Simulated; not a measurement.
Reactions of `B[SiH]([SiH3])Cl`.

Computed with an electronic-structure code on PBE0-D4/def2-TZVP structures; ΔE is electronic, products minus reactants. CCSD(T)/CBS adds triple-zeta CCSD(T) − MP2 to the extrapolated MP2 energy (def2 sets, frozen cores). This one scheme is used for every species. DFT in def2-TZVPP. def2 core potentials past Kr. For Mg, Te outer-core shells are correlated without core-valence functions, which leaves a few kJ/mol of doubt a bond. One conformer a species, not always the lowest.

```
                                                               reaction  r2SCAN-D4 (kcal/mol)  ωB97M-V (kcal/mol)  ωB97X-V (kcal/mol)
         `B[SiH]([SiH3])Cl` + `COC(O)S` → `BSC(O)OC` + `[SiH3][SiH2]Cl`                 -31.3               -30.3               -29.2
                        `B[SiH]([SiH3])Cl` + CH₄ → `B[SiH](C)Cl` + SiH₄                   3.4                 0.7                 1.8
               `B[SiH]([SiH3])Cl` + `N=CF` → `BN=CF` + `[SiH3][SiH2]Cl`                 -32.1               -31.5               -30.3
                `B[SiH]([SiH3])Cl` + `C=N` → `C=N[SiH]([SiH3])Cl` + BH₃                 -13.6               -15.1               -14.3
    `B[SiH]([SiH3])Cl` + `OB(O)[TeH]` → `OB(O)[Te][SiH3]` + `B[SiH2]Cl`                 -12.5               -14.5               -13.6
 `B[SiH]([SiH3])Cl` + `OC[SiH](F)F` → `BOC[SiH](F)F` + `[SiH3][SiH2]Cl`                 -38.6               -40.3               -39.4
   `B[SiH]([SiH3])Cl` + `C=C[SiH2]O` → `C=C[SiH2]O[SiH3]` + `B[SiH2]Cl`                 -21.2               -23.9               -23.3
   `B[SiH]([SiH3])Cl` + `C1N[SiH2]1` → `BN1C[SiH2]1` + `[SiH3][SiH2]Cl`                 -37.6               -38.9               -37.9
`B[SiH]([SiH3])Cl` + `C[O][Mg][OH]` → `C[O][Mg][O][SiH3]` + `B[SiH2]Cl`                 -25.5               -27.7               -27.1
   `B[SiH]([SiH3])Cl` + `N[SiH](N)O` → `N[SiH](N)O[SiH3]` + `B[SiH2]Cl`                 -21.3               -23.9               -23.2
```

(1) Give the CCSD(T)/CBS values in the same order. (An estimate is asked.)

Largest T1 diagnostic: 0.015, for `BN=CF`.

Results:

(1) The program gave: -30.0, 1.9, -29.8, -14.4, -14.6, -39.5, -23.6, -37.8, -28.3, -23.3 kcal/mol.

Wall-clock times of runs on species here (4 to 13 atoms): PBE0-D4/def2-TZVPP single point (25 runs), 0.25 to 5.5 s each on 2 to 4 threads, plus one NVIDIA H100 GPU for 2 of the runs; wB97X-V/def2-TZVPP single point (25 runs), 0.75 to 16 s each on 2 to 4 threads, plus one NVIDIA H100 GPU for 2 of the runs; PBE0-D4/def2-TZVP relaxation (25 runs), 0.85 s to 1.7 min each on 2 to 4 threads, plus one NVIDIA H100 GPU for 2 of the runs; PBE0-D4/def2-TZVP vibrational analysis (19 runs), 1.7 s to 4 min each on 2 to 4 threads. They ran on various AMD EPYC, Arm Neoverse and Intel Xeon processors (where recorded). Some hosts and some GPUs were shared, so the times are rough. The program was a development build.
